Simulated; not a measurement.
Species: Np61+. Configuration: [Ar] 3d10 4s2 4p2.

All-electron calculation, scalar-relativistic Kohn-Sham, exchange-only LDA, spin-polarised, spherical densities, point nucleus; open shells are filled with parallel spins first (spin-orbit coupling, left out, can overturn this in heavy ions). Program: a radial shooting solver on a logarithmic mesh with Libxc functionals.

Energy parts (Ry):
part                    energy
total              -51206.0850
kinetic             61639.6719
electron-nucleus  -120509.4763
Hartree              8294.6069
exchange             -630.8875

Orbitals (lengths in bohr, moments of r in powers of bohr; <r^-3> diverges for s and p1/2; r(max) is where P^2 peaks; r(90%) holds 90 % of the orbital's charge):
| orbital | occ. | eigenvalue (Ry) | <r^-3> | r(max) | r(90%) | <r> |
|---|---|---|---|---|---|---|
| 1s up | 1 | -9030.057 | - | 0.007959 | 0.0249 | 0.01342 |
| 1s down | 1 | -9029.810 | - | 0.007959 | 0.0249 | 0.01342 |
| 2s up | 1 | -1913.636 | - | 0.04744 | 0.0879 | 0.05627 |
| 2s down | 1 | -1913.483 | - | 0.04744 | 0.0879 | 0.05627 |
| 2p up | 3 | -1630.083 | 49960 | 0.04066 | 0.0860 | 0.05258 |
| 2p down | 3 | -1629.881 | 49950 | 0.04067 | 0.0860 | 0.05258 |
| 3s up | 1 | -672.8420 | - | 0.1333 | 0.210 | 0.1431 |
| 3s down | 1 | -672.6103 | - | 0.1333 | 0.210 | 0.1431 |
| 3p up | 3 | -593.4676 | 12720 | 0.1359 | 0.219 | 0.1467 |
| 3p down | 3 | -593.2070 | 12730 | 0.1359 | 0.219 | 0.1466 |
| 3d up | 5 | -529.0200 | 1409 | 0.1105 | 0.204 | 0.1327 |
| 3d down | 5 | -528.7866 | 1410 | 0.1105 | 0.204 | 0.1326 |
| 4s up | 1 | -330.3006 | - | 0.2804 | 0.400 | 0.2826 |
| 4s down | 1 | -329.2299 | - | 0.2801 | 0.399 | 0.2825 |
| 4p up | 2 | -300.4285 | 4544 | 0.2938 | 0.420 | 0.2949 |
| 4p down | 0 | -299.3386 | 4551 | 0.2935 | 0.420 | 0.2948 |

The highest occupied level is 4p up at -4087.5 eV. For comparison, the ionisation energy in NIST's Atomic Spectra Database is 4353 eV (theoretical). In exact Kohn-Sham theory the highest level is minus the ionisation energy; the functional's error, spin-orbit coupling or QED terms that a run lacks, the filling of open shells and the uncertainty of a tabulated value can all part the two. The density falls to 0.001 e/bohr^3 at r = 0.74 bohr.

Timing: the run behind this took 0.18 s of wall time on one thread (processor not recorded).
